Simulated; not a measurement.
The numbers below are computed, except where a source is named.
All-electron atom: the francium ion Fr68+ in [Ar] 3d1.

Code: a radial shooting solver on a logarithmic mesh with Libxc functionals. Model: Dirac Kohn-Sham, RPBE, spin-unpolarised, spherical densities, finite nucleus; open shells fill j = l - 1/2 first; Fermi nuclear charge, rms radius 5.6951 fm.

Energy parts (Ry):
| part | energy |
|---|---|
| total | -38101.4449 |
| kinetic | 47045.6929 |
| electron-nucleus | -88650.4294 |
| Hartree | 3965.6548 |
| exchange-correlation | -462.3631 |

Orbitals (lengths in bohr, moments of r in powers of bohr):
orbital  occ.  eigenvalue (Ry)      <r^2>
1s1/2       2        -7837.338  0.0003057
2s1/2       2        -1753.714   0.004473
2p1/2       2        -1707.273   0.003111
2p3/2       4        -1490.398   0.004238
3s1/2       2        -682.9573    0.02619
3p1/2       2        -664.8739    0.02330
3p3/2       4        -608.2986    0.02808
3d3/2       1        -583.7742    0.02045
3d5/2       0        -571.2177    0.02170

The highest occupied level is 3d3/2 at -7942.7 eV. The electron density at the nucleus is 4.072e+06 e/bohr^3. The density falls to 0.001 e/bohr^3 at r = 0.50 bohr. For comparison, the ionisation energy in NIST's Atomic Spectra Database is 8020 eV (theoretical). In exact Kohn-Sham theory the highest level is minus the ionisation energy, but local and semilocal functionals leave it too shallow, through self-interaction and a potential that decays too fast; potentials with the right tail come closer.

Beside tabulated values, note that spin-unpolarised runs miss the spin-polarisation part of the exchange energy of open shells.

Cost: the calculation behind this took 0.08 s of wall time on one thread (processor not recorded).
